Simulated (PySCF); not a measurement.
Two species compared at the same levels of theory.

First species: 1-bromo-1-fluoroethane, C₂H₄BrF.
SMILES: `C[C@@H](F)Br`

Second species: C5H6O2S2.
InChI=1S/C5H6O2S2/c1-9(6,7)5-3-2-4-8-5/h2-4H,1H3

Levels: PBE0/def2-SVPD for dipole moment, HOMO energy, LUMO energy, HOMO–LUMO gap, static isotropic polarisability and electronic spatial extent ⟨r²⟩ about the centre of nuclear charge; TDDFT PBE0/def2-SVPD for lowest singlet excitation; TDA PBE0/def2-SVPD for lowest triplet excitation (Tamm–Dancoff); ΔSCF PBE0/def2-SVPD for vertical ionisation energy; PBE0-D3(BJ)/def2-SVP for rotational constant A and rotational constant C. Geometries: PBE0-D3(BJ)/def2-SVP. Each species is one conformer at its optimised geometry, gas phase, non-relativistic unless stated. Electronic properties by PySCF.

Dipoles, sizes and rotational constants follow the conformer. The torsions of the flexible species, by atom-mapped SMILES:
- `[CH3:1][S:2](=[O:3])(=[O:4])[c:5]1[cH:6][cH:7][cH:8][s:9]1`: C1–S2–C5–C6 96°

| property | column X | column Y |
| --- | --- | --- |
| dipole moment | 2.24 D | 5.10 D |
| HOMO energy | -8.22 eV | -7.74 eV |
| LUMO energy | -0.41 eV | -1.60 eV |
| HOMO–LUMO gap | 7.81 eV | 6.14 eV |
| lowest singlet excitation | 6.16 eV | 5.41 eV |
| lowest triplet excitation (Tamm–Dancoff) | 5.48 eV | 3.63 eV |
| static isotropic polarisability | 49.7 au | 101.1 au |
| vertical ionisation energy | 10.69 eV | 9.50 eV |
| electronic spatial extent ⟨r²⟩ about the centre of nuclear charge | 505 bohr² | 1496 bohr² |
| rotational constant A | 9.068 GHz | 2.466 GHz |
| rotational constant C | 2.305 GHz | 0.793 GHz |

Q: Which column belongs to which species?

A: Column X is the first species and column Y the second. The first has 8 atoms and 60 electrons, the second 15 and 84.

Q: How does each property change from the first species to the second?

A: dipole moment +2.86 D; HOMO energy +0.48 eV; LUMO energy -1.19 eV; HOMO–LUMO gap -1.67 eV; lowest singlet excitation -0.75 eV; lowest triplet excitation (Tamm–Dancoff) -1.85 eV; static isotropic polarisability +51.4 au; vertical ionisation energy -1.19 eV; electronic spatial extent ⟨r²⟩ about the centre of nuclear charge +991 bohr²; rotational constant A -6.602 GHz; rotational constant C -1.512 GHz.

On the first: The 10 singlets span 6.16 to 8.82 eV, and their oscillator strengths add up to 0.38. The principal polarisabilities are 43.0, 45.4 and 60.7 au; their mean is the isotropic value. The calculation is non-relativistic and has no spin–orbit coupling, an omission that weighs most on bromine.

On the second: The ΔSCF ionisation energy exceeds −ε(HOMO) by 1.76 eV with PBE0. S1 lies 0.73 eV below the HOMO–LUMO gap; its leading configuration is HOMO→LUMO, weight 0.79.

Wall time of the runs with 8 to 15 atoms in the input: PBE0-D3(BJ)/def2-SVP geometry optimisation (2 runs), 55 s to 2.6 min each; TDDFT PBE0/def2-SVPD (2 runs), 76 s to 6.6 min each. They ran on one thread (processor not recorded). Each time covers all that its run computed.
